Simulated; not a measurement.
```yaml
crystal:
  periodic: [false, false, false]
  atoms:
    - {symbol: C, position_ang: [-0.963326, 1.270950, -0.827103]}
    - {symbol: C, position_ang: [-0.439741, 0.275383, 0.196589]}
    - {symbol: C, position_ang: [0.766734, -0.496804, -0.304239]}
    - {symbol: As, position_ang: [1.534496, -1.824733, 0.939682]}
    - {symbol: H, position_ang: [-1.266149, 0.766152, -1.748673]}
    - {symbol: H, position_ang: [-1.830273, 1.815518, -0.445333]}
    - {symbol: H, position_ang: [-0.197307, 2.005819, -1.089792]}
    - {symbol: H, position_ang: [-1.233256, -0.429034, 0.467038]}
    - {symbol: H, position_ang: [-0.175138, 0.799672, 1.120785]}
    - {symbol: H, position_ang: [1.585201, 0.183005, -0.561235]}
    - {symbol: H, position_ang: [0.525092, -1.046914, -1.219165]}
    - {symbol: H, position_ang: [0.196962, -2.446804, 1.328256]}
    - {symbol: H, position_ang: [1.517204, -0.906910, 2.157990]}
basis:
  gaussian: {orbitals: def2-TZVPD}
hamiltonian: {xc: {name: B2PLYP}}
```

```sh
$ dft run in.yaml --threads 4 --pin off --events-out ev --progress --plain --max-ram 10444MiB
```

Shortened log:

```
Functional definition: B2PLYP
1735 factors; integrals over basis functions are off by at most 7.3e-4 eV
mean field evaluation 1: about -64073.2772 eV, gradient 5.2e1 eV
mean field evaluation 2: about -64073.4631 eV, gradient 5.1e1 eV
mean field evaluation 4: about -64079.7056 eV, gradient 4.2e0 eV
mean field evaluation 8: about -64079.7516 eV, gradient 3.3e-1 eV
mean field evaluation 16: about -64079.7520 eV, gradient 1.1e-4 eV
mean field -64079.75196788 eV, -2354.8874500037 hartree, gradient 6.2e-6 eV, S^2 0.000000; 0 other end points of the search recorded, 0 dependent functions left out
12 core orbitals not correlated: weight in the atoms' cores, before any rotation towards them, 1.000 or more for the frozen orbitals, at most 0.000 for the correlated occupied ones
reference -64079.75216033 eV, -2354.8874570762 hartree; 18, 18 occupied and 216, 216 virtual orbitals, 1735 factors
second order -26.13100476 eV of doubles, -0.00000000 eV of singles
Total energy: -64086.80753162 eV, -2355.1467371886 hartree
```

Run time 2.5 s (4 threads of an AMD EPYC 9R45 on a shared host); peak host memory 0.83 GiB.
